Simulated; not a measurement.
The francium ion Fr33+, 54 electrons, occupied as [Kr] 4d10 4f8. All-electron calculation, scalar-relativistic Kohn-Sham, exchange-only LDA, spin-polarised, spherical densities, point nucleus; open shells are filled with parallel spins first (spin-orbit coupling, left out, can overturn this in heavy ions). Program: a radial shooting solver on a logarithmic mesh with Libxc functionals.

Unscreened Slater integrals over Kohn-Sham orbitals (cm^-1). They are taken over the spin-up orbitals.

\begin{tabular}{lr}
integral & value \\ \hline
F0(4f,4f) & 566570 \\
F2(4f,4f) & 298800 \\
F4(4f,4f) & 194630 \\
F6(4f,4f) & 142270 \\
F0(4f,4d) & 546790 \\
F2(4f,4d) & 273420 \\
F4(4f,4d) & 177770 \\
G1(4f,4d) & 290440 \\
G3(4f,4d) & 197030 \\
G5(4f,4d) & 143760 \\
F0(4f,4p) & 551890 \\
F2(4f,4p) & 279970 \\
G2(4f,4p) & 229320 \\
G4(4f,4p) & 166180 \\
F0(4d,4d) & 537120 \\
F2(4d,4d) & 274260 \\
F4(4d,4d) & 185970 \\
F0(4d,4p) & 541270 \\
F2(4d,4p) & 278140 \\
G1(4d,4p) & 348790 \\
G3(4d,4p) & 222000 \\
F0(4p,4p) & 546730 \\
F2(4p,4p) & 285420 \\
\end{tabular}

Derived for the open shells (J is the average intra-shell exchange parameter used in DFT+U). 4f: F4/F2 = 0.651, F6/F2 = 0.476, J = (286 F2 + 195 F4 + 250 F6)/6435 = 24700 cm^-1.

Time and hardware: the calculation behind this needed 0.23 s on one thread (processor not recorded).
